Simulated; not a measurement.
A set of 12 reactions (group exchange), with CCSD(T)/CBS values in kJ/mol:

```csv
reaction,ΔE
`[CH3][Ga]([CH3])[SiH3]` + `BCl` → `[CH3][Ga]([CH3])[BH]Cl` + SiH₄,30.0
`O=C[SiH2][SnH2][OH]` + `NS` → `[OH][SnH2][SH]` + `N[SiH2]C=O`,-193.0
`[CH3][Ga]([CH3])[SiH3]` + `C[O][GeH]([CH3])[SiH3]` → `[CH3][Ga]([SiH3])[GeH]([CH3])[SiH3]` + `COC`,53.7
`[F][GaH][B](S)Cl` + `C=COC(C)C` → `CC(C)[O][GaH][F]` + `C=CB(S)Cl`,-135.6
`B/N=C(/C)Cl` + `C[C](=N)[GeH3]` → `[BH2][GeH2][C](C)=N` + `CC(=N)Cl`,114.9
`CC(C)B(O)O` + `N#Cc1ccc[nH]1` → `OB(O)c1ccc[nH]1` + `CC(C)C#N`,-41.2
`[CH3][AlH][Zn][CH3]` + `COCF` → `CO[CH2][AlH][CH3]` + `[CH3][Zn][F]`,-94.8
`F[SiH2]N[SiH2]F` + `CC[SiH3]` → `F[SiH2]CC[SiH3]` + `N[SiH2]F`,80.9
`OBCOB(F)F` + `CCN` → `NCBO` + `CCOB(F)F`,-9.3
`CC(C)O[Si]Cl` + `COC(C)(C)C` → `CC(C)(C)O[Si]Cl` + `COC(C)C`,0.4
`[CH3][Ga]([CH3])[SiH3]` + `FC1=C(F)N1` → `[CH3][Ga]([CH3])[F]` + `FC1=C([SiH3])N1`,-265.0
`NCO[SiH2][AlH2]` + `C=C(N)S` → `NCO[SiH2]N` + `C=[C]([AlH2])S`,-140.0
```

Program: an electronic-structure code. Geometries: PBE0-D4/def2-TZVP. ΔE: electronic, gas phase. CBS: MP2 limit from def2 TZ/QZ plus the TZ coupled-cluster correction, frozen cores. This one scheme is used for every species. Functionals use def2-TZVPP. def2 core potentials past Kr. For Ga, Ge, Sn outer-core shells are correlated without core-valence functions, which leaves a few kJ/mol of doubt a bond. Scalar relativity is left out up to krypton. One conformer a species, not always the lowest.

(1) Give the mean, mean absolute and largest difference (level minus CCSD(T)/CBS, kJ/mol) for: PBE-D4, PBE0-D4, ωB97X-V, ωB97M-V, B2PLYP, PBE, r2SCAN, HF/def2-TZVPP, MP2/def2-TZVPP, SCS-MP2/def2-TZVPP, CCSD/def2-TZVPP, CCSD(T)/def2-TZVPP, HF/CBS(def2), MP2/CBS(def2). (Estimate.)

The largest T1 diagnostic in the set is 0.016, for `[CH3][Zn][F]` (customary mark 0.02).

CCSD(T)/CBS is a level of theory with its own doubt, and the functionals carry their triple-zeta basis error, so these figures describe this set and don't rank the functionals.

## Answers

(1) The calculation gave: 
```tsv
level	mean	mean absolute	largest
PBE-D4	10.0	14.7	32.4
PBE0-D4	8.0	11.7	25.4
ωB97X-V	4.2	4.9	12.5
ωB97M-V	2.8	3.6	10.0
B2PLYP	1.9	3.1	13.0
PBE	10.7	14.4	32.6
r2SCAN	4.2	5.1	13.4
HF/def2-TZVPP	-0.5	9.5	27.3
MP2/def2-TZVPP	-2.8	5.4	-13.7
SCS-MP2/def2-TZVPP	-1.8	4.2	-11.2
CCSD/def2-TZVPP	1.2	2.3	10.5
CCSD(T)/def2-TZVPP	1.5	2.3	9.6
HF/CBS(def2)	-1.3	10.0	19.7
MP2/CBS(def2)	-4.3	6.4	-17.9
```

Wall-clock times of runs on species here (4 to 19 atoms): PBE-D4/def2-TZVPP single point (46 runs), 0.6 to 9.5 s each on 2 to 4 threads, plus one NVIDIA H100 GPU for 8 of the runs; wB97X-V/def2-TZVPP single point (46 runs), 1.5 to 27 s each on 2 to 4 threads, plus one NVIDIA H100 GPU for 8 of the runs; PBE0-D4/def2-TZVP relaxation (46 runs), 2 s to 3.4 min each on 2 to 4 threads, plus one NVIDIA H100 GPU for 9 of the runs; PBE0-D4/def2-TZVP vibrational analysis (36 runs), 3.1 s to 4.6 min each on 2 to 4 threads, plus one NVIDIA H100 GPU for 3 of the runs. They ran on various AMD EPYC, Arm Neoverse and Intel Xeon processors (where recorded). Some hosts and some GPUs were shared, and the program was a development build.
